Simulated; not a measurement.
Reaction (ligand exchange at a B–Br bond): `C=NB(F)Br` + H–F → `C=NB(F)F` + HBr

Program: an electronic-structure code. Geometries: PBE0-D4/def2-TZVP. ΔE: electronic, gas phase. CCSD(T)/CBS adds triple-zeta CCSD(T) − MP2 to the extrapolated MP2 energy (def2 sets, frozen cores). This one scheme is used for every species. Functionals use def2-TZVPP. For Br outer-core shells are correlated without core-valence functions, which leaves a few kJ/mol of doubt a bond. Scalar relativity is left out up to krypton. Each species was taken in one conformer, which may not be the lowest.

```json
{"species": "`C=NB(F)Br`", "B2PLYP energy (Eh)": "-2792.56690"}
{"species": "H–F", "B2PLYP energy (Eh)": "-100.43758"}
{"species": "`C=NB(F)F`", "B2PLYP energy (Eh)": "-318.65725"}
{"species": "HBr", "B2PLYP energy (Eh)": "-2574.37376"}
```

Work out ΔE.

ΔE = (-318.65725) + (-2574.37376) − (-2792.56690) − (-100.43758) = -0.02653 Eh = -0.72 eV. CCSD(T)/CBS gives -0.62 eV.

Largest T1 diagnostic among the species: 0.013.

Leaving LDA and LC-ωPBE aside and taking each functional with its dispersion term where it has one, the values, not all of them listed here, spread over 0.23 eV, from CAM-B3LYP-D4 to revPBE-D4. At CCSD(T), def2-SVP lies −0.27 eV from the extrapolated value and def2-TZVPP −0.07 eV.

Wall-clock times of runs on species here (2 to 7 atoms): revPBE-D4/def2-TZVPP single point (4 runs), 0.15 to 1.6 s each; PBE0-D4/def2-TZVP vibrational analysis (4 runs), 1.2 to 92 s each. They ran on 2 to 4 threads of various AMD EPYC and Arm Neoverse processors (where recorded). Some hosts were shared, so the times are rough. The program was a development build.
